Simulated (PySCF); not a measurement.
iridium atom (Ir), quartet (core potentials on Ir).

Input for PySCF:
```python
from pyscf import gto, scf, dft, solvent

mol = gto.M(
    atom='''
Ir    0.00000000    0.00000000    0.00000000
''',
    basis='def2-tzvp',
    ecp={'Ir': 'def2-tzvp'},
    spin=3,
    verbose=4,
)

mf = dft.UKS(mol)
mf.xc = 'b3lyp'
mf = mf.PCM()
mf.with_solvent.method = 'SS(V)PE'
mf.with_solvent.eps = 78.3553
mf.kernel()
```

**Question.** Predict the <S^2> from B3LYP/def2-TZVP, SS(V)PE(water) in PySCF.

**Answer.** 3.751

**Question.** Give the number of basis functions at the level B3LYP/def2-TZVP, SS(V)PE(water).

**Answer.** 40

**Question.** Give the HOMO energy at the level B3LYP/def2-TZVP, SS(V)PE(water).

**Answer.** -5.74 eV

**Question.** What total energy does B3LYP/def2-TZVP, SS(V)PE(water) give?

**Answer.** -104.278086 Ha

These values belong to the state on which the SCF converged, which isn't shown to be the lowest.
